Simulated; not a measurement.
All-electron atom: Fm23+ in [Xe] 4f14 5d9.

Method: scalar-relativistic Kohn-Sham, PBE, spin-unpolarised, spherical densities, finite nucleus; Fermi nuclear charge, rms radius 5.89 fm (estimated from 0.836 A^(1/3) + 0.57 fm); computed with a radial shooting solver on a logarithmic mesh with Libxc functionals.

Energy parts (eV):
| part | energy |
|---|---|
| total | -939035.00 |
| kinetic | 1148377.98 |
| electron-nucleus | -2373782.73 |
| Hartree | 300729.72 |
| exchange-correlation | -14359.97 |

Orbitals (lengths in bohr, moments of r in powers of bohr):
orbital  occ.  eigenvalue (eV)      <r>
1s          2        -143118.7  0.01200
2s          2        -28107.83  0.05032
2p          6        -22705.75  0.04811
3s          2        -7695.308   0.1301
3p          6        -6223.335   0.1363
3d         10        -5106.718   0.1246
4s          2        -2451.046   0.2788
4p          6        -1970.091   0.3037
4d         10        -1543.709   0.3132
4f         14        -1114.537   0.3016
5s          2        -961.4404   0.5532
5p          6        -799.0356   0.6153
5d          9        -641.6039   0.6775
6s          0        -496.8288   0.9894
6p          0        -432.1635    1.094

The highest occupied level is 5d at -641.60 eV. The density falls to 0.001 e/bohr^3 at r = 1.63 bohr. For comparison, the ionisation energy in NIST's Atomic Spectra Database is 647 eV (theoretical). In exact Kohn-Sham theory the highest level is minus the ionisation energy, but local and semilocal functionals leave it too shallow, through self-interaction and a potential that decays too fast; potentials with the right tail come closer. Summed over all electrons, <r^2> = 11.64 bohr^2, which gives a Langevin (diamagnetic) susceptibility term of -9.22 x 10^-6 cm^3/mol.

Beside tabulated values, note that spin-unpolarised runs miss the spin-polarisation part of the exchange energy of open shells, and scalar-relativistic runs lack spin-orbit coupling.

The calculation behind this took 0.14 s on one thread (processor not recorded).
